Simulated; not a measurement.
All-electron atom: Fe3+ in [Ar] 3d4 4s1 (not the ground configuration). All-electron calculation, scalar-relativistic Kohn-Sham, BLYP, spin-polarised, spherical densities, finite nucleus; open shells are filled with parallel spins first; Fermi nuclear charge, rms radius 3.7377 fm. Program: a radial shooting solver on a logarithmic mesh with Libxc functionals.

Unscreened Slater integrals over Kohn-Sham orbitals (eV). They are taken over the spin-up orbitals.

integral     value
F0(4s,4s)   11.341
F0(4s,3d)   14.140
G2(4s,3d)   1.6345
F0(4s,3p)   14.345
G1(4s,3p)   1.1137
F0(4s,3s)   14.412
G0(4s,3s)  0.80904
F0(3d,3d)   26.873
F2(3d,3d)   12.737
F4(3d,3d)   7.9864
F0(3d,3p)   28.074
F2(3d,3p)   13.485
G1(3d,3p)   16.604
G3(3d,3p)   10.176
F0(3d,3s)   28.618
G2(3d,3s)   12.721
F0(3p,3p)   29.603
F2(3p,3p)   14.864
F0(3p,3s)   30.182
G1(3p,3s)   20.030
F0(3s,3s)   30.815

Derived for the open shells (J is the average intra-shell exchange parameter used in DFT+U). 3d: Racah B = F2/49 - 5 F4/441 = 0.1694 eV, C = 35 F4/441 = 0.6338 eV, C/B = 3.74, F4/F2 = 0.627, J = (F2 + F4)/14 = 1.480 eV.

Run time: the calculation behind this took 0.2 s of wall time on one thread (processor not recorded).
